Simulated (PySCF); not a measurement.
C₄H₁₄Ga₂, neutral, multiplicity 1. Atoms are numbered in the order given.

```xyz
20

Ga     0.0000     0.0000     1.3204
Ga     0.0000     0.0000    -1.3204
H     -1.1810     0.0000     0.0000
C      0.0000     1.7933     2.1569
H      0.8905     1.9223     2.7924
H      0.0000     2.5862     1.3942
H     -0.8905     1.9223     2.7924
C      0.0000    -1.7933     2.1569
H      0.8905    -1.9223     2.7924
H     -0.8905    -1.9223     2.7924
H      0.0000    -2.5862     1.3942
H      1.1810     0.0000     0.0000
C      0.0000     1.7933    -2.1569
H      0.8905     1.9223    -2.7924
H     -0.8905     1.9223    -2.7924
H      0.0000     2.5862    -1.3942
C      0.0000    -1.7933    -2.1569
H      0.8905    -1.9223    -2.7924
H      0.0000    -2.5862    -1.3942
H     -0.8905    -1.9223    -2.7924
```
Charge 0, spin multiplicity 1.

Geometry optimised at B3LYP-D3(BJ)/def2-SVP. The isomer is the one that the SMILES or the coordinates give; other isomers of the formula were not compared.

Calculation: IEF-PCM-B3LYP/def2-SVP run with PySCF.

The values are the electrostatic part of the solvation free energy, E(continuum) − E(gas) at the gas-phase geometry, in a cavity of scaled van der Waals radii (PySCF's table); cavitation and dispersion terms are not included. A continuum can't describe solvent molecules that bind to the metal. In vacuum the orbital gap is 7.13 eV. The dipole moment in vacuum is 0.00 D.

Q: Estimate the values in water (ε = 78.36), chloroform (ε = 4.71), ethylethanoate (ε = 5.99). (An estimate is asked for; the answer gives what the named calculation found.)

A: 
```csv
solvent,ε,ΔG(elec) (kcal/mol),dipole (D),gap (eV)
water,78.36,-1.2,0.00,7.20
chloroform,4.71,-0.9,0.00,7.18
ethylethanoate,5.99,-0.9,0.00,7.18
```
